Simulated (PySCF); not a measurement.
Structure problem from calculated spectra and properties.

Formula: C7H15B.

- Rotational structure: rotational constants A, B, C: 3.856, 1.300, 1.037 GHz [PBE0-D3(BJ)/def2-SVP]
- Valence photoelectron: vertical ionisation energy: 9.87 eV [ΔSCF wB97X-D/def2-SVPD]
- NMR, other nuclei: isotropic shieldings of nuclei other than C and H, by class: 13 (1 B) ppm [GIAO PBE0/pcSseg-1]
- 13C NMR: chemical shifts (computed TMS as zero) by class: 39.9 (1 C), 38.2 (1 C), 35.8 (1 C), 33.2 (1 C), 30.7 (1 C), 25.6 (1 C), 13.8 (1 C) ppm [GIAO PBE0/pcSseg-1]
- Polarisability: 95.1 au [wB97X-D/def2-SVPD]
- XPS: B1s 195.4, C1s 289.7, C1s 289.9, C1s 290.1, C1s 290.2, C1s 290.2, C1s 290.3, C1s 290.4 eV [ΔSCF SCAN, pcX-2 on the ionised atom, pcseg-1 elsewhere, spin-free X2C]

The electronic properties come from PySCF, for the isolated species, density fitting. Levels stand in brackets. The structure is a single PBE0-D3(BJ)/def2-SVP conformer in the gas phase; no vibrational or solvent corrections. Each NMR value is the plain mean over a class of atoms that symmetry, rotation or inversion makes alike.

Task: Give a SMILES that accounts for the data.

Result: Numbering: `[CH3:1][CH2:2][C@@H:3]1[CH2:4][BH:5][CH2:6][CH2:7][CH2:8]1`. 7 carbons fall into 7 classes; from least to most shielded: ring sp3 carbon bound to boron [C4] (39.9 ppm), sp3 CH carbon [C3] (38.2 ppm), chain CH2 carbon [C2] (35.8 ppm), ring CH2 carbon [C8] (33.2 ppm), ring sp3 carbon bound to boron [C6] (30.7 ppm), ring CH2 carbon [C7] (25.6 ppm), methyl carbon [C1] (13.8 ppm). The other shieldings belong to: 13 ppm, three-coordinate boron [B5]. The core levels belong to: B1s 195.4 eV, three-coordinate boron [B5]; C1s 289.7 eV, sp3 carbon bound to boron [C4]; C1s 289.9 eV, sp3 carbon bound to boron [C6]; C1s 290.1 eV, ring CH2 carbon [C8]; C1s 290.2 eV, sp3 CH carbon [C3]; C1s 290.2 eV, chain CH2 carbon [C2]; C1s 290.3 eV, ring CH2 carbon [C7]; C1s 290.4 eV, methyl carbon [C1]. The first electron is taken from the HOMO, whose largest Löwdin shares are 0.17 on an sp3 carbon bound to boron, 0.16 on the three-coordinate boron, 0.13 on an sp3 carbon bound to boron and 0.10 on a ring CH2 carbon. The optimised geometry has point group C1 and is an asymmetric top. Structure: `[C@H]1(CBCCC1)CC`. Computed isomers that give other values at the same levels: `CB(C)CC=C(C)C` (13C chemical shifts (computed TMS as zero) by class: 135.7 (1 C), 132.7 (1 C), 36.1 (1 C), 28.1 (1 C), 18.1 (1 C), 15.0 (2 C) ppm); `BC/C(C)=C(\C)CC` (13C chemical shifts (computed TMS as zero) by class: 157.6 (1 C), 109.8 (1 C), 32.5 (1 C), 31.4 (1 C), 25.6 (1 C), 25.5 (1 C), 17.2 (1 C) ppm); `CC(C)(C)BC1CC1` (13C chemical shifts (computed TMS as zero) by class: 27.0 (3 C), 26.9 (1 C), 10.7 (1 C), 10.6 (2 C) ppm). The assignments are read from this structure; whether some other isomer fits the data as well wasn't checked. The mirror image fits equally.

Run times: 7 timed runs behind this (inputs of 23 atoms) took 38 s to 13 min of wall time each (median 90 s), on one thread of Arm Neoverse V2 or Intel Xeon at 2.7 GHz. Of these: PBE0/pcSseg-1 NMR shielding (4 runs), 38 to 90 s each; PBE0-D3(BJ)/def2-SVP geometry optimisation, 2.2 min; TDDFT wB97X-D/def2-SVPD, 13 min. This isn't a like-for-like benchmark. The hosts were shared with other jobs.
